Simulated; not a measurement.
Reaction (redistribution): `BN([SiH3])[SiH2]F` + `C[SiH]1[SiH2][Se]1` → `BN([SiH3])[SiH2]C` + `F[SiH]1[SiH2][Se]1`

Gas-phase electronic energies from the program, PBE0-D4/def2-TZVP geometries. CCSD(T)/CBS adds triple-zeta CCSD(T) − MP2 to the extrapolated MP2 energy (def2 sets, frozen cores). DFT in def2-TZVPP. B3LYP here is the variant with VWN-RPA as its local correlation; programs differ in this. For Se outer-core shells are correlated without core-valence functions, which leaves a few kJ/mol of doubt a bond. Scalar relativity is left out up to krypton. Each species was taken in one conformer, which may not be the lowest.

`BN([SiH3])[SiH2]F`:

Z-matrix (Å, degrees):
```
Si
N 1 1.761
H 1 1.483 2 110.0
H 1 1.485 2 107.6 3 -119.5
H 1 1.482 2 110.1 3 121.0
Si 2 1.732 1 121.8 3 118.9
B 2 1.414 1 117.3 3 -62.2
F 6 1.598 2 109.5 1 72.0
H 6 1.476 2 109.3 1 -169.4
H 6 1.480 2 109.9 1 -44.6
H 7 1.197 2 120.3 1 -179.0
H 7 1.201 2 119.1 1 1.3
```

`C[SiH]1[SiH2][Se]1`:

Z-matrix (Å, degrees):
```
C
Si 1 1.864
H 1 1.091 2 110.4
H 1 1.093 2 110.3 3 -120.4
H 1 1.093 2 110.3 3 120.0
Si 2 2.257 1 123.5 3 24.1
Se 2 2.297 1 116.6 3 -46.8
H 2 1.484 1 112.4 3 179.5
H 6 1.483 2 121.6 1 -1.7
H 6 1.483 2 122.9 1 153.6
```

`BN([SiH3])[SiH2]C`:

Cartesian coordinates in Å:
```
B 0.621 -0.418 -1.711
N 0.467 0.315 -0.519
Si 0.401 2.063 -0.499
Si 0.327 -0.585 0.989
C -1.302 -1.476 1.094
H 0.666 -1.618 -1.659
H 0.703 0.144 -2.766
H 1.577 2.617 0.222
H 0.381 2.558 -1.895
H -0.825 2.505 0.217
H 1.459 -1.539 1.094
H 0.441 0.419 2.085
H -2.135 -0.771 1.032
H -1.399 -2.195 0.277
H -1.384 -2.019 2.039
```

`F[SiH]1[SiH2][Se]1`:

Z-matrix (Å, degrees):
```
Si
Si 1 2.249
Se 1 2.260 2 61.8
F 1 1.596 2 121.1 3 105.9
H 1 1.476 2 126.6 3 -103.6
H 2 1.481 1 121.1 3 -101.7
H 2 1.482 1 123.6 3 101.1
```

```
             level  ΔE (kcal/mol)  difference from CCSD(T)/CBS
            PBE-D4            4.2                         -1.5
         r2SCAN-D4            4.8                         -0.9
           PBE0-D4            5.1                         -0.6
          B3LYP-D4            4.8                         -0.9
           ωB97X-V            5.2                         -0.5
           ωB97M-V            5.1                         -0.6
            B2PLYP            5.5                         -0.2
               PBE            4.4                         -1.3
            r2SCAN            4.9                         -0.8
              PBE0            5.2                         -0.5
             B3LYP            5.0                         -0.7
     HF/def2-TZVPP            6.8                          1.1
    MP2/def2-TZVPP            6.3                          0.6
SCS-MP2/def2-TZVPP            6.2                          0.5
   CCSD/def2-TZVPP            5.9                          0.2
CCSD(T)/def2-TZVPP            5.8                          0.1
     HF/def2-QZVPP            6.7                          1.0
    MP2/def2-QZVPP            6.2                          0.5
SCS-MP2/def2-QZVPP            6.1                          0.4
      HF/CBS(def2)            6.7                          1.0
     MP2/CBS(def2)            6.2                          0.5
    CCSD/CBS(def2)            5.8                          0.1
       CCSD(T)/CBS            5.7                            0
```

Largest T1 diagnostic among the species: 0.012.

From PBE to PBE0 (25 % exact exchange), in def2-TZVPP and without D4, ΔE moves by +0.8 kcal/mol.

CCSD(T)/CBS has its own doubt, a few kJ/mol and more with outer-core shells, so smaller differences from it don't rank the levels.

Wall-clock times of runs on species here (7 to 15 atoms): PBE-D4/def2-TZVPP single point (4 runs), 2.9 to 16 s each on 2 to 4 threads, plus one NVIDIA H100 GPU for one of the runs; r2SCAN-D4/def2-TZVPP single point (4 runs), 3.9 to 22 s each on 2 to 4 threads, plus one NVIDIA H100 GPU for one of the runs; wB97X-V/def2-TZVPP single point (4 runs), 4.1 to 35 s each on 2 to 4 threads, plus one NVIDIA H100 GPU for one of the runs; B97M-V/def2-TZVPP single point (2 runs), 3.6 to 28 s each on 2 threads, plus one NVIDIA H100 GPU for one of the runs; PBE0-D4/def2-TZVP relaxation (4 runs), 17 s to 3.4 min each on 2 to 4 threads, plus one NVIDIA H100 GPU for one of the runs; PBE0-D4/def2-TZVP vibrational analysis (2 runs), 90 s to 6 min each on 2 threads, plus one NVIDIA H100 GPU for one of the runs. They ran on various AMD EPYC, Arm Neoverse and Intel Xeon processors. The hosts and some GPUs were shared, and the program was a development build.
